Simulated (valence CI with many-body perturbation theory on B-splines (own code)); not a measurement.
**At XLIV in brief**

Calculated by relativistic CI+MBPT: six valence electrons over a frozen Dirac-Fock core [Kr], a basis of 7 s, 7 p, 8 d, 6 f, 4 g, 1 h functions for each j, with the one-electron correlation potential Σ1 (screened to all orders), the two-electron term Σ2, the three-electron term Σ3, Breit, model QED; selected single and double excitations, second order for the rest, scaled by the run's own slope (own B-spline code, finite nucleus).

No measured spectrum was set against this ion. As an estimate, large intervals hold to a few tenths of a per cent, small ones and those within an open d or f shell to about a per cent. Among the levels kept, up to 710 cm⁻¹ of a level comes from second order outside the variational space, and about a tenth of that is noise between levels of different J, which matters for small intervals. Only levels of the ground parity were solved; by the run's estimate the other parity begins above the list, which can be wrong where configurations are misplaced.

Levels are named by their leading jj configuration (3d3/2^4 stands for four electrons in 3d with j = 3/2), which in mixed levels can hold well under half, so a name can repeat and another be missing.

Rates and lifetimes use the calculated energies. Strong lines usually hold to 10 to 20 %, long lifetimes can be off by a factor of two.

Task: What is the ground level?

Result: (4d3/2^4 4d5/2^2) J=4, composition 41 % 4d6 3F + 29 % 4d6 5D + 14 % 4d6 1G, g = 1.237.

Task: What is the ionisation energy?

Result: 2204.6 eV; NIST lists 2203 ± 4 eV (theoretical).

Task: How well does LS coupling describe the low levels?

Result: Among the lowest 20 levels the leading LS term, summed over configurations, holds 51 % on average. For single configurations the figures are 51 % in LS and 97 % in jj coupling. Terms mix most in the J = 2 level at 389160 cm⁻¹, where the leading one holds 30 %.

Task: Name the longest-lived excited levels whose lifetime is computed, and their main decay.

Result: (4d3/2^4 4d5/2^2) J=2 at 27505 cm⁻¹ lives 177 s, mostly by E2 to (4d3/2^4 4d5/2^2) J=4; (4d3/2^4 4d5/2^2) J=0 at 96542 cm⁻¹ lives 480 ms, mostly by E2 to (4d3/2^4 4d5/2^2) J=2; (4d3/2^3 4d5/2^3) J=6 at 309440 cm⁻¹ lives 36.1 ms, mostly by E2 to (4d3/2^4 4d5/2^2) J=4.

Time and hardware: the calculation behind this needed 17 min of wall time on one thread of Intel Xeon at 2.3 GHz. The host was shared with other jobs, which can slow a run.
